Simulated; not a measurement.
CH5AlBN, SMILES `[NH2][Al]1[BH][CH2]1` from Hartree–Fock to CCSD(T)

```csv
atom,x (Å),y (Å),z (Å)
N1,0.747,-1.833,-0.600
Al2,0.082,-0.657,0.536
B3,-0.653,0.991,1.305
C4,-0.449,1.321,-0.106
H5,0.769,-2.825,-0.428
H6,1.182,-1.625,-1.484
H7,-0.855,1.664,2.259
H8,-0.337,0.631,-0.967
H9,-0.486,2.333,-0.514
```

Charge 0, multiplicity 1. The geometry is a stationary point of PBE0-D4/def2-TZVP. It is one conformer, not always the lowest. Frozen core, restricted reference, the Gaussian-basis code of the program. CBS rows extrapolate triple and quadruple zeta; past MP2 they add the triple-zeta difference.

```tsv
basis	HF (Eh)	MP2 corr.
def2-SVP	-361.61864	-0.46197
def2-TZVPP	-361.84414	-0.56658
def2-QZVPP	-361.85696	-0.60411
```

Task: Estimate the CCSD correlation energy and the (T) correction in each basis where they were run (hartree).

Result: 
| basis | CCSD corr. | (T) |
| --- | --- | --- |
| def2-SVP | -0.50097 | -0.01812 |
| def2-TZVPP | -0.59798 | -0.02752 |
| CBS(def2) | -0.66330 | as TZ |

Wall times of runs on this molecule (9 atoms): PBE0-D4/def2-SVP single point, 1 s; PBE0-D4/def2-TZVPP single point, 2.6 s; PBE0-D4/def2-TZVP relaxation, 30 s; PBE0-D4/def2-TZVP vibrational analysis, 98 s. They ran on 2 threads of Arm Neoverse V2. The hosts were shared, so the times are rough. The program was a development build.
